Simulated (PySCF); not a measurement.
Isomers of C8H12F2, one GFN2-xTB conformer each. Single-point energies are computed at PBE0/pcSseg-1 (PySCF, gas phase, no added dispersion term), electronic only.

Question: Rank them by PBE0/pcSseg-1 energy, lowest first (kcal/mol).
A. `[F:1][C@@H:2]1[CH2:3][C@@H:4]2[CH2:5][CH2:6][CH2:7][CH2:8][C@:9]12[F:10]` with F1–C2–C3–C4 -138°, C2–C3–C4–C5 141°, C3–C4–C5–C6 -74°, C4–C5–C6–C7 -53°
B. `[F:1][CH2:2][C@@:3]12[CH2:4][C@@H:5]([F:6])[CH2:7][CH2:8][C@@H:9]1[CH2:10]2` with F1–C2–C3–C4 -67°, C2–C3–C4–C5 161°, C3–C4–C5–F6 -170°, C4–C5–C7–C8 69°, C5–C7–C8–C9 -51°
C. `[CH2:1]=[C:2]([CH2:3][CH3:4])/[C:5]([CH3:6])=[CH:7]\[CH:8]([F:9])[F:10]` with C1–C2–C3–C4 77°, C1–C2–C5–C6 -125°, C5–C7–C8–F9 142°
D. `[CH2:1]=[C:2]([CH3:3])[C@@H:4]([CH3:5])[C@H:6]1[C@H:7]([F:8])[C@@H:9]1[F:10]` with C1–C2–C4–C5 105°, C2–C4–C6–C7 68°
E. `[CH2:1]=[C:2]1[CH2:3][CH2:4][CH2:5][CH2:6][C@@H:7]1[CH:8]([F:9])[F:10]` with C6–C7–C8–F9 58°, C1–C2–C3–C4 -119°, C2–C3–C4–C5 -57°, C3–C4–C5–C6 57°, C4–C5–C6–C7 -58°
F. `[CH3:1][CH2:2][C@@H:3]1[CH2:4][C@:5]12[C@H:6]([F:7])[C@:8]2([CH3:9])[F:10]` with C1–C2–C3–C4 160°

Answer: E (0.0), A (1.3), B (9.1), C (21.5), D (40.7), F (41.7).

As drawn, the lowest has two fluorines on one carbon and a C=C bond outside aromatic rings, which the highest lacks; the highest has a three-membered ring and a quaternary carbon, which the lowest lacks. Neighbours under 2.5 kcal/mol apart (C=C1CCCC[C@@H]1C(F)F and F[C@@H]1C[C@@H]2CCCC[C@@]21F; C=C(C)[C@@H](C)[C@H]1[C@H](F)[C@@H]1F and CC[C@@H]1C[C@]12[C@H](F)[C@]2(C)F) can change places with a better method, another conformer or zero-point energy. GFN2-xTB itself gives, in the same order: 11.1, 0.0, 9.6, 38.3, 43.9, 41.7. GFN2-xTB puts F[C@@H]1C[C@@H]2CCCC[C@@]21F lowest instead; measured from each level's own lowest isomer, the values differ by up to 16.8 kcal/mol (C=C(CC)/C(C)=C\C(F)F: 38.3 against 21.5).

Which frontier levels, dipoles and rotational constants go with these structures?

| SMILES | HOMO (eV, PBE0/pcSseg-1) | LUMO (eV) | dipole (D) | A, B, C (MHz) |
| --- | --- | --- | --- | --- |
| C=C1CCCC[C@@H]1C(F)F | -7.38 | 0.21 | 2.54 | 2124, 1008, 740.5 |
| F[C@@H]1C[C@@H]2CCCC[C@@]21F | -8.27 | 1.20 | 2.12 | 1876, 1158, 1067 |
| FC[C@@]12C[C@@H](F)CC[C@@H]1C2 | -8.02 | 1.35 | 2.80 | 1845, 1023, 848.5 |
| C=C(CC)/C(C)=C\C(F)F | -7.33 | -0.70 | 3.45 | 2306, 700.3, 633.1 |
| C=C(C)[C@@H](C)[C@H]1[C@H](F)[C@@H]1F | -7.36 | 0.34 | 2.60 | 1957, 840.3, 697.6 |
| CC[C@@H]1C[C@]12[C@H](F)[C@]2(C)F | -7.52 | 1.10 | 2.88 | 1898, 1001, 855.6 |

As an exercise, what shares would exp(−E/RT) give at 1000 K from these electronic energies alone (no entropy, no degeneracies)?

RT = 1.987 kcal/mol: C=C1CCCC[C@@H]1C(F)F 65.7 %, F[C@@H]1C[C@@H]2CCCC[C@@]21F 33.7 %, FC[C@@]12C[C@@H](F)CC[C@@H]1C2 0.7 %, C=C(CC)/C(C)=C\C(F)F under 0.1 %, C=C(C)[C@@H](C)[C@H]1[C@H](F)[C@@H]1F under 0.1 %, CC[C@@H]1C[C@]12[C@H](F)[C@]2(C)F under 0.1 %.

Cost: 6 timed runs behind this (PBE0/pcSseg-1 NMR shielding; inputs of 22 atoms) took 24 s to 1.7 min of wall time each (median 52 s), on one thread of various AMD EPYC and Arm Neoverse processors (where recorded). Some hosts were shared, so the times are rough.
